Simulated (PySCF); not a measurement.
Compound: C5H10Ga (charge -1).
SMILES with atom numbers: `[CH2:1]=[CH:2][GaH2-:3][CH:4]1[CH2:5][CH2:6]1`

Cartesian coordinates in Å at the PBE0-D3(BJ)/def2-SVP level; atoms count from 1:
```
atom  x, y, z in Å
C1     2.6423   -0.7744   -0.0868
C2     2.2537    0.4925    0.1205
Ga3    0.4127    1.0982    0.7348
C4    -0.9863    0.3839   -0.5428
C5    -1.4648   -1.0409   -0.4196
C6    -2.3873    0.0892   -0.0697
H7     1.9595   -1.6192    0.0842
H8     3.6494   -1.0558   -0.4388
H9     3.0281    1.2525   -0.0899
H10    0.0506    0.4499    2.1810
H11    0.3931    2.7208    0.7877
H12   -0.9412    0.7400   -1.5817
H13   -1.6898   -1.6193   -1.3250
H14   -1.0613   -1.6518    0.3971
H15   -2.6214    0.2595    0.9884
H16   -3.2372    0.2748   -0.7395
```

Probes without a nucleus sit at each ring's centroid and 1 Å off its mean plane on both sides; NICS is minus the shielding there, NICSzz its component along the normal. Level: GIAO KT3/pcSseg-1 (PySCF, non-relativistic, gas phase) on the PBE0-D3(BJ)/def2-SVP geometry, one conformer. Spin–orbit coupling is left out although an atom past zinc is present.

Ring bond lengths (Å): C4–C5 1.508, C5–C6 1.500, C6–C4 1.508.

Give the NICS values of each ring in ppm.

```json
{"ring": "C4–C5–C6", "type": "3-membered carbocycle; formal bonds all single", "NICS(0)": "-42.0", "NICS(1), two faces": "-7.6 / -8.4", "NICS(1)zz, two faces": "-22.9 / -21.6", "rms pucker (Å)": "0.00", "centre to ring atoms, mean (Å)": "0.87"}
```

What do they say, and how far can they be read as aromaticity?

- C4–C5–C6: mean NICS(1)zz -22.2 ppm, shielded. C4, C5, C6 have four or more neighbours; no verdict on aromaticity is drawn. NICS(0) lies 34 ppm below the mean NICS(1).

At the first NICS(1) probe listed for ring C4–C5–C6, 1 Å off the ring, what do the in-plane components average?

The isotropic value is a third of the trace: (3 × -7.6 − (-22.9))/2 = 0.1 ppm.

How do the values depend on the level or the medium?

| level | NICS(0), C4–C5–C6 | mean NICS(1)zz, C4–C5–C6 |
| --- | --- | --- |
| KT3/pcSseg-1, gas | -42.0 | -22.2 |
| PBE0/pcSseg-1, gas | -43.9 | -23.6 |
| BLYP/pcSseg-1, gas | -42.3 | -22.4 |
| BP86/pcSseg-1, gas | -43.0 | -22.9 |
| HF/pcSseg-1, gas | -44.3 | -24.6 |
| LDA/pcSseg-1, gas | -43.7 | -23.5 |
| OPBE/pcSseg-1, gas | -43.6 | -23.0 |
| PBE/pcSseg-1, gas | -43.1 | -22.9 |

The geometry is the same throughout.

Time and hardware: 8 timed runs behind this (inputs of 16 atoms) took 9.5 to 48 s of wall time each (median 27 s), on one thread (processor not recorded). Of these: HF/pcSseg-1 NMR shielding, 9.5 s; LDA/pcSseg-1 NMR shielding, 19 s; BLYP/pcSseg-1 NMR shielding, 26 s; BP86/pcSseg-1 NMR shielding, 29 s; PBE0/pcSseg-1 NMR shielding, 33 s; KT3/pcSseg-1 NMR shielding, 48 s. This isn't a like-for-like benchmark.
